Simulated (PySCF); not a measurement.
## CH4N, SMILES `C[NH+]` (charge 1, multiplicity 3)

Level of theory: PBE0-D3(BJ)/def2-TZVP (PySCF).

The highest occupied spin orbital is -16.77 eV, the total energy is -94.7603 Ha and the cost comes out as very roughly 25 core-seconds.

Bond lengths (Å): C1–N2 1.359, C1–H3 1.105, C1–H4 1.108, C1–H5 1.108, N2–H6 1.025. Bond angles (°): N2–C1–H3 109.9, N2–C1–H4 109.5, N2–C1–H5 109.5, H3–C1–H4 108.8, H3–C1–H5 108.8, H4–C1–H5 110.3, C1–N2–H6 148.2.
Charge +1, spin multiplicity 3.
